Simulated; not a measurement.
Species: Cf70+. Configuration: [Ar] 3d10. All-electron calculation, non-relativistic Kohn-Sham, PBE, spin-polarised, spherical densities, point nucleus; relativity is left out, which matters for an element this heavy. Program: a radial shooting solver on a logarithmic mesh with Libxc functionals.

Unscreened Slater integrals over Kohn-Sham orbitals (cm^-1). They are taken over the spin-up orbitals.

F0(3d,3d): 1570600
F2(3d,3d): 814550
F4(3d,3d): 527530
F0(3d,3p): 1428100
F2(3d,3p): 680860
G1(3d,3p): 698440
G3(3d,3p): 474560
F0(3d,3s): 1376200
G2(3d,3s): 489890
F0(3d,2p): 1978200
F2(3d,2p): 628380
G1(3d,2p): 600790
G3(3d,2p): 347990
F0(3p,3p): 1345000
F2(3p,3p): 678360
F0(3p,3s): 1302300
G1(3p,3s): 828300
F0(3p,2p): 1774700
F2(3p,2p): 454980
G0(3p,2p): 176040
G2(3p,2p): 196430
F0(3s,3s): 1268000
F0(3s,2p): 1663900
G1(3s,2p): 169600
F0(2p,2p): 3691200
F2(2p,2p): 1772700

Time and hardware: the run behind this took 0.11 s (wall time) on one thread (processor not recorded).
